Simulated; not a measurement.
Cost and result up the ladder for trans-PtMe2(CNMe)2 (C6H12N2Pt) (21 atoms). Charge 0, multiplicity 1. Geometry: PBE0-D4/def2-SVP.

```xyz
21

Pt    0.0071    0.0042    0.0205
C    -0.8314   -1.8786    0.6118
H    -1.3320   -2.3578   -0.2485
H    -1.5824   -1.7760    1.4117
H    -0.0641   -2.5808    0.9771
C    -1.5958    0.9064    0.6009
N    -2.5682    1.4535    0.9483
C    -3.7374    2.1101    1.3594
H    -4.6165    1.4750    1.1737
H    -3.8585    3.0550    0.8089
H    -3.6860    2.3334    2.4356
C     0.8456    1.8823   -0.5853
H     0.6097    2.0779   -1.6467
H     1.9430    1.9032   -0.4845
H     0.4513    2.7295   -0.0011
C     1.6045   -0.9007   -0.5748
N     2.5694   -1.4503   -0.9386
C     3.7250   -2.1123   -1.3789
H     4.1626   -1.5842   -2.2393
H     3.4834   -3.1428   -1.6793
H     4.4708   -2.1468   -0.5708
```

The program on 4 threads of Arm Neoverse V2 on a shared host. Times are rough, and most runs start from the orbitals of an earlier one. CAM-B3LYP-D4/def2-TZVP serves as the yardstick here, not as an exact answer. Differences are given only for rows in sets of like size (and for xTB, whose basis is part of the method), since another set adds its own error. Binding counts from free atoms at the same level (Pt triplet, C triplet, H doublet, N quartet; other spins of the atoms weren't run), without zero-point energy or a counterpoise term.

In the def2 sets Pt takes a core potential; there is no spin–orbit coupling. Correlated methods freeze 8 core orbitals; core or outer-core shells of Pt are correlated, in sets that lack core-valence functions.

Correlated methods converge slowly with the basis.

```tsv
level	functions	wall time	binding energy per atom (eV)	difference from CAM-B3LYP-D4/def2-TZVP (eV)	remarks
PBE-D4/def2-SVP	204	2.7 s	4.31	–	–
PBE0-D4/def2-SVP	204	4.1 s	4.20	–	–
PBE-D4/def2-TZVP	360	4.6 s	4.29	0.13	–
PBE0-D4/def2-TZVP	360	9 s	4.17	0.02	–
PBE-D4/def2-TZVPD	447	9 s	4.29	0.13	–
BHLYP-D4/def2-TZVP	360	9.5 s	3.99	-0.17	–
CAM-B3LYP-D4/def2-TZVP	360	10 s	4.16	0.00	–
r2SCAN-D4/def2-TZVP (with forces)	360	12 s	4.17	0.01	–
MP2/def2-TZVP	360	12 s	4.12	-0.03	test for broken spin undecided
PBE0-D4/def2-TZVPD	447	14 s	4.17	0.02	–
r2SCAN-D4/def2-TZVPD	447	15 s	4.17	0.01	–
```
